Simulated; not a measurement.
Question: Am XXXII, 64 electrons, occupied as [Kr] 4d10 4f14 5s2 5p2. Calculated with a radial shooting solver on a logarithmic mesh with Libxc functionals: scalar-relativistic Kohn-Sham, SCAN, spin-polarised, spherical densities, finite nucleus; open shells are filled with parallel spins first (spin-orbit coupling, left out, can overturn this in heavy ions); meta-GGA in the generalised Kohn-Sham scheme; Fermi nuclear charge, rms radius 5.9048 fm. Some entries of the table are withheld. Estimate them.

orbital,occ.,eigenvalue (hartree),<r^2> (bohr^2),<r> (bohr)
1s up,1,-4647.287,0.0002389,0.01301
1s down,1,-4647.259,0.0002389,0.01301
2s up,1,-908.3766,0.003549,0.05456
2s down,1,-908.3583,0.003549,0.05455
2p up,3,-752.2774,0.003228,0.05129
2p down,3,-752.2506,0.003228,0.05129
3s up,1,-256.5930,0.02267,0.1406
3s down,1,-256.5706,0.02267,0.1406
3p up,3,-213.3818,0.02460,0.1455
3p down,3,-213.3571,0.02460,0.1455
3d up,5,-177.6537,0.02055,0.1326
3d down,5,-177.6262,0.02055,0.1326
4s up,1,-90.15783,0.1026,0.3017
4s down,1,-90.13014,0.1026,0.3018
4p up,3,-75.86549,0.1196,0.3248
4p down,3,-75.84390,0.1195,0.3248
4d up,5,-62.09711,0.1282,(1)
4d down,5,-62.06128,0.1279,(2)
4f up,7,-47.90019,0.1204,0.3228
4f down,7,-47.84871,0.1199,0.3223
5s up,1,(3),0.3770,0.5821
5s down,1,(4),0.3754,0.5808
5p up,2,-37.02954,0.4442,0.6310

Answer: 
(1) 4d up <r> (bohr): 0.3343
(2) 4d down <r> (bohr): 0.3340
(3) 5s up eigenvalue (hartree): -42.20889
(4) 5s down eigenvalue (hartree): -41.93853

Run time: the calculation behind this took 0.24 s of wall time on one thread (processor not recorded).
